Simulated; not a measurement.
The same group exchange along the group F, Cl, Br.

Program: an electronic-structure code. Geometries: PBE0-D4/def2-TZVP. ΔE: electronic, gas phase. CCSD(T)/CBS is the MP2 limit (def2-TZVPP, def2-QZVPP) plus CCSD(T) − MP2 in def2-TZVPP, frozen cores. This one scheme is used for every species. DFT in def2-TZVPP. B3LYP here is the variant with VWN-RPA as its local correlation; programs differ in this. For Br outer-core shells are correlated without core-valence functions, which leaves a few kJ/mol of doubt a bond. Scalar relativity is left out up to krypton. Each species was taken in one conformer, which may not be the lowest.

| reaction | CCSD(T)/CBS(def2) (kJ/mol) |
| --- | --- |
| `CCC(C)F` + `CCCC` → `CC[C@@H](C)[C@H](C)CC` + H–F | -26 |
| `CCC(C)Cl` + `CCCC` → `CC[C@@H](C)[C@H](C)CC` + HCl | -5 |
| `CCC(C)Br` + `CCCC` → `CC[C@@H](C)[C@H](C)CC` + HBr | ? |

Q: Fill in the missing values. (Best estimate.)

A: Computed: `CCC(C)Br` + `CCCC` → `CC[C@@H](C)[C@H](C)CC` + HBr: +4.3 kJ/mol.

Largest T1 diagnostic: 0.010, for `CCC(C)F`.

Wall times of runs on species here: PBE0-D4/def2-TZVP vibrational analysis (7 runs), 1.2 s to 3.2 min each. They ran on 2 to 4 threads of AMD EPYC 7R13 or Arm Neoverse V2 (where recorded), plus one NVIDIA H100 GPU for one of the runs. Some shared hosts and GPUs; development build.
